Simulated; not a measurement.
Relaxation of a periodic cell of 13 atoms, Zn (host Zn, host structure hcp, interstitial Zn), to a largest force component of 0.03 eV/Å in at most 60 steps.

Computed with DFT LDA, scalar-relativistic, plane waves, PAW. Settings: cutoff 420 eV, k mesh 5x3x4, gaussian smearing 0.05 eV, no spin polarisation.

```xyz
13
Lattice="5.3200 0.0000 0.0000 -3.9900 6.9109 0.0000 0.0000 0.0000 4.9370" Properties=species:S:1:pos:R:3
Zn 0.000 0.000 0.000
Zn 0.000 1.536 2.468
Zn -1.330 2.304 0.000
Zn -1.330 3.839 2.468
Zn -2.660 4.607 0.000
Zn -2.660 6.143 2.468
Zn 2.660 0.000 0.000
Zn 2.660 1.536 2.468
Zn 1.330 2.304 0.000
Zn 1.330 3.839 2.468
Zn 0.000 4.607 0.000
Zn 0.000 6.143 2.468
Zn 1.357 3.806 4.224
```

Task: Where does it end, and by what steps?

Result: The forces met the threshold. Limits of this set-up: coarse k mesh, a small cell, in which the defect meets its images. After 16 steps the energy has fallen by 15.875 eV; Zn13 moved furthest, 1.35 Å. The start is strongly strained (largest force component 20 eV/Å), so its close contacts needn't be bonds. Parted: Zn2–Zn4 (2.66 → 3.47 Å), Zn2–Zn10 (2.66 → 3.71 Å), Zn5–Zn9 (2.66 → 3.87 Å), Zn7–Zn11 (2.66 → 3.77 Å), Zn8–Zn10 (2.66 → 3.75 Å). Joined: Zn1–Zn8 (3.94 → 2.58 Å), Zn1–Zn10 (3.94 → 2.58 Å), Zn2–Zn7 (3.94 → 2.55 Å), Zn2–Zn13 (3.17 → 2.48 Å), Zn5–Zn12 (3.94 → 2.81 Å), Zn6–Zn9 (3.94 → 2.88 Å).

| step | energy less start (eV) | largest force component (eV/Å) | accepted |
| --- | --- | --- | --- |
| 0 | 0.0000 | 20.057 | yes |
| 1 | -9.3424 | 8.076 | yes |
| 2 | -12.8194 | 3.884 | yes |
| 3 | -14.2053 | 1.749 | yes |
| 4 | -14.7679 | 0.463 | yes |
| 5 | -15.0447 | 0.266 | yes |
| 6 | -15.2483 | 0.221 | yes |
| 7 | -15.3905 | 0.127 | yes |
| 8 | -15.4531 | 0.052 | yes |
| 9 | -15.4617 | 0.054 | yes |
| 10 | -15.4838 | 0.098 | yes |
| 11 | -15.5340 | 0.116 | yes |
| 12 | -15.6093 | 0.160 | yes |
| 13 | -15.6951 | 0.141 | yes |
| 14 | -15.7662 | 0.268 | yes |
| 15 | -15.8649 | 0.063 | yes |
| 16 | -15.8746 | 0.011 | yes |

```xyz
13
Lattice="5.3200 0.0000 0.0000 -3.9900 6.9109 0.0000 0.0000 0.0000 4.9370" Properties=species:S:1:pos:R:3
Zn -0.587 -0.220 0.613
Zn 0.081 1.062 3.429
Zn -1.452 2.572 -0.099
Zn -1.380 3.955 2.183
Zn -2.402 4.988 -0.350
Zn -2.400 6.429 1.986
Zn 2.237 0.552 -0.251
Zn 3.332 1.422 2.025
Zn 0.765 2.144 1.148
Zn 1.275 4.559 1.972
Zn 0.290 4.299 -0.279
Zn -0.259 6.113 3.160
Zn 1.857 2.789 3.497
```

Whether the end is a true minimum wasn't checked by a vibrational analysis.

Time of the run: 3 min on 4 threads of Intel(R) Xeon(R) Platinum 8259CL CPU @ 2.50GHz (Skylake/Cascade Lake) (shared host), peak memory 1 GiB.
